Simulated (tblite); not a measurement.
Species: C4HF5.
Atom-mapped SMILES: `[F:1]/[CH:2]=[C:3](\[F:4])[C:5]([F:6])=[C:7]([F:8])[F:9]` (hydrogens: H10 on C2)

Computed with GFN2-xTB (tblite), gas phase: L-BFGS steps from a force-field or distance-geometry start until the largest atomic force falls under 0.01 eV/Å.

Step 43: E = -888.6076 eV
```
atom  x, y, z in Å  |  force x, y, z in eV/Å
F1      3.0235   -0.3208    0.1968   -0.919   0.128   0.163
C2      1.8047    0.0498   -0.2384    0.603  -0.295  -0.167
C3      0.6351   -0.0780    0.3975    0.768  -0.047   0.506
F4      0.5193   -0.5928    1.6572    0.125   0.277  -0.847
C5     -0.6138    0.3973   -0.1843   -0.389   0.232   0.217
F6     -0.6247    1.5853   -0.8439    0.225  -0.592   0.174
C7     -1.7824   -0.2134    0.0382    0.057  -0.792   0.157
F8     -1.8977   -1.4124    0.6271    0.128   0.819  -0.315
F9     -2.9382    0.1986   -0.4070   -0.347   0.110  -0.053
H10     1.8831    0.3911   -1.2658   -0.251   0.161   0.163
```

Step 44: E = -888.6161 eV
```
atom  x, y, z in Å  |  force x, y, z in eV/Å
F1      3.0131   -0.3533    0.2478   -0.646   0.152   0.050
C2      1.8277    0.0208   -0.2514    0.113  -0.098  -0.194
C3      0.6505   -0.0517    0.3823    0.550   0.072  -0.197
F4      0.5301   -0.4808    1.6461    0.128  -0.208   0.088
C5     -0.6201    0.3945   -0.1933   -0.942  -0.303   0.374
F6     -0.6510    1.5895   -0.7892    0.205   0.325  -0.315
C7     -1.7968   -0.2297    0.0248    0.625   0.626  -0.391
F8     -1.8681   -1.4295    0.5206   -0.045  -0.729   0.439
F9     -2.9939    0.1953   -0.3253    0.141   0.152  -0.105
H10     1.9174    0.3497   -1.2849   -0.128   0.012   0.251
```

Problem. Estimate the geometry and energy of step 45. (The exact step hangs on the optimiser's Hessian estimate; all steps are aligned on step 44, rigid shifts and turns removed.)

Solution. E = -888.6636 eV, largest force 0.591 eV/Å
```
atom  x, y, z in Å  |  force x, y, z in eV/Å
F1      2.9957   -0.3599    0.1992   -0.211   0.101   0.118
C2      1.8098    0.0379   -0.2480    0.028  -0.152  -0.051
C3      0.6590   -0.0547    0.4188    0.018   0.093  -0.157
F4      0.5310   -0.5220    1.6693    0.222  -0.129  -0.057
C5     -0.6143    0.3850   -0.1635    0.181   0.562  -0.036
F6     -0.6183    1.5654   -0.8338    0.138  -0.386   0.137
C7     -1.7744   -0.2368    0.0236   -0.321  -0.105  -0.089
F8     -1.8801   -1.4309    0.5689   -0.082   0.068   0.086
F9     -2.9399    0.2187   -0.3915    0.018  -0.120   0.008
H10     1.8404    0.4022   -1.2656    0.010   0.067   0.038
```

The energy changes by -0.0475 eV. The first-order estimate −F·Δx gives -0.0991 eV and the mean of the old and new forces, exact on a quadratic surface, -0.0468 eV. The step makes an angle of 74° with the force vector and moves no atom by more than 0.095 Å.

The cost below is that of the whole relaxation. The run took 0.47 s wall on one thread, Intel Xeon at 2.70 GHz (x86_64), shared host with 64 logical CPUs at a one-minute load of 58.
